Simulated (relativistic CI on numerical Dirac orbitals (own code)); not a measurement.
Og⁹⁹⁺: computed level list

These numbers are calculated, not measured: Dirac-Coulomb-Breit CI, orbitals from a KLI potential per configuration, model QED, unscaled Slater integrals (own radial code, finite nucleus).

CI space (outside the closed core [Ne]): 3s2 3p6 3d, 3s2 3p5 3d2, 3s 3p6 3d2, 3s2 3p6 4s, 3s2 3p6 4p, 3s2 3p6 4d, 3s2 3p5 3d 4s, 3s2 3p6 4f, 3s2 3p5 3d 4p, 3s2 3p5 3d 4d, 3s2 3p6 5s, 3s2 3p5 3d 4f, 3s2 3p6 5p, 3s 3p6 3d 4s, 3s2 3p6 5d, 3s2 3p6 5f, 3s2 3p6 5g, 3s 3p6 3d 4p, 3s 3p6 4s2, 3s2 3p6 6s, 3s2 3p5 3d 5s, 3p6 3d3, 3p5 3d4, 3p5 3d3 4s, 3p6 3d2 4s, 3p5 3d2 4s2. Double excitations out of closed p, d and f shells are left out; levels of such configurations are missing from the list, as are those of other unlisted configurations, and high levels can miss mixing partners. These lack a partner that the ground configuration has and come out too high: 3s2 3p5 3d 4p, 3s2 3p5 3d 4d, 3s2 3p5 3d 4f, 3s2 3p5 3d 5s.

The lowest level is 3s2 3p6 3d 2D_3/2, with 100 % of that term; Hund's rules for 3s2 3p6 3d give 2D with J = 3/2, in agreement.

```
No.  Configuration  Term     J   E (eV)    %  Lifetime (s)
  1     3s2 3p6 3d    2D   3/2     0.00  100              
  2    3p5 3d2(3F)   4D°   3/2   476.71   32      9.34e-11
  3    3p5 3d2(3F)   4D°   1/2   487.46   72      1.19e-11
  4    3p5 3d2(3F)   2G°   7/2   488.42   36      3.81e-02
  5    3p5 3d2(3F)   4F°   5/2   488.50   30      2.41e-11
  6    3p5 3d2(1S)   2P°   3/2   539.00   39      4.73e-11
  7     3s2 3p6 3d    2D   5/2   664.41  100      6.26e-10
  8    3p5 3d2(3F)   4D°   5/2  1128.30   48      3.37e-10
  9    3p5 3d2(3F)   4G°   9/2  1131.64   69      4.29e-10
 10    3p5 3d2(3F)   4F°   7/2  1140.72   49      2.55e-11
 11    3p5 3d2(1G)   2H°  11/2  1148.52   78      6.73e-07
 12    3p5 3d2(3F)   4D°   3/2  1150.49   49      4.37e-12
 13    3p5 3d2(3P)   4P°   5/2  1151.84   40      1.41e-11
 14    3p5 3d2(3F)   2G°   7/2  1154.31   42      1.13e-10
 15    3p5 3d2(3P)   2S°   1/2  1170.32   38      4.75e-11
 16    3p5 3d2(1G)   2G°   7/2  1176.02   37      4.70e-11
 17    3p5 3d2(3P)   4D°   5/2  1180.61   52      2.93e-11
 18    3p5 3d2(1G)   2G°   9/2  1182.65   66      2.18e-08
 19    3p5 3d2(3P)   4S°   3/2  1189.30   40      4.01e-11
 20    3p5 3d2(3F)   2D°   3/2  1221.79   49      7.85e-14
 21    3p5 3d2(1G)   2F°   5/2  1228.86   79      7.35e-14
 22    3p5 3d2(3P)   2P°   1/2  1239.05   73      7.02e-14
 23    3p5 3d2(3F)   4G°  11/2  1792.44   78      3.28e-10
 24    3p5 3d2(1D)   2D°   5/2  1811.17   53      3.87e-11
 25    3p5 3d2(3F)   4F°   9/2  1812.93   53      3.16e-10
 26    3p5 3d2(1D)   2F°   7/2  1821.20   51      6.28e-13
 27    3p5 3d2(1D)   2P°   1/2  1836.42   60      1.27e-10
 28    3p5 3d2(3F)   2F°   7/2  1859.62   48      2.20e-13
 29    3p5 3d2(1S)   2P°   3/2  1879.44   50      1.81e-12
 30    3p5 3d2(3F)   2D°   5/2  1897.08   59      6.12e-14
 31    3p5 3d2(1S)   2P°   3/2  1900.00   63      7.99e-14
 32    3p5 3d2(3F)   4G°   5/2  4451.33   48      1.26e-14
 33    3p5 3d2(1S)   2P°   1/2  4537.77   53      3.94e-15
 34    3p5 3d2(3F)   2D°   3/2  4545.18   46      1.97e-15
 35     3s 3d2(3F)    4F   3/2  4883.74   70      1.83e-15
 36     3s 3d2(3F)    2F   5/2  4903.02   34      1.80e-15
 37     3s 3d2(3P)    4P   1/2  4944.23   44      1.81e-15
 38    3p5 3d2(3F)   4G°   7/2  5103.28   50      6.88e-13
 39    3p5 3d2(3P)   2D°   5/2  5108.20   24      9.51e-14
 40    3p5 3d2(3P)   4D°   3/2  5119.90   41      2.22e-13
 41    3p5 3d2(1G)   2H°   9/2  5126.47   57      1.70e-12
 42    3p5 3d2(3P)   4P°   1/2  5127.05   49      1.69e-12
 43    3p5 3d2(3F)   2D°   5/2  5184.25   31      3.06e-15
 44    3p5 3d2(1G)   2F°   7/2  5191.65   52      3.17e-15
 45    3p5 3d2(3P)   2P°   3/2  5204.37   37      3.00e-15
```

Energies count from the lowest computed level; ° marks odd parity; lifetimes are radiative, by E1, M1, E2, M2, E3 decay to levels of this space only. Percentages are summed over parent terms; the parents shown are those of the largest component, closed shells are left out there.

The mean weight of the leading LS term, summed over parents, in these 45 levels is 53 %, and that of the leading jj configuration (from the same eigenvectors) 100 %, so jj coupling describes them better and the LS labels are nominal.

At this charge energies of transitions that change n are usually good to better than 1 %, and those within a shell (Δn = 0) to a few per cent.

LS names give the leading component of a level, which can be under half, so a name can repeat, a term be missing and a line seem to break the LS rules.

Timing: the run behind this took 2.3 s of wall time on one thread of Intel Xeon Platinum 8375C (Ice Lake). The host was shared, so the time is rough.
